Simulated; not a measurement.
Correlation energies from several functionals, in hartree. Species: Sb23+ [Ar] 3d10; Lu+ [Xe] 4f14 6s2; Sr [Kr] 5s2. Method: non-relativistic Kohn-Sham, r2SCAN, spin-polarised, spherical densities, point nucleus; meta-GGA in the generalised Kohn-Sham scheme; computed with a radial shooting solver on a logarithmic mesh with Libxc functionals. Every spin shell is full or empty, so the densities are truly spherical. Functionals are evaluated on that one density, not self-consistently.

functional	Sb23+	Lu+	Sr
PW92	-3.2289	-7.1838	-3.4405
PZ	-3.2346	-7.1880	-3.4389
PBEsol	-1.8214	-4.6799	-2.1139
LYP	-1.5194	-3.7661	-1.8339
PW91	-1.7701	-4.4804	-2.0066
OP (B88)	-1.5244	-3.6780	-1.7657
TPSS	-1.5936	-4.1687	-1.8542
revTPSS	-1.6067	-4.2077	-1.8837
r2SCAN	-1.5765	-4.2500	-1.8688
B95	-2.1150	-5.1759	-2.2312

Timing: 3 timed runs behind this took 0.15 to 0.28 s of wall time each, on one thread (processor not recorded).
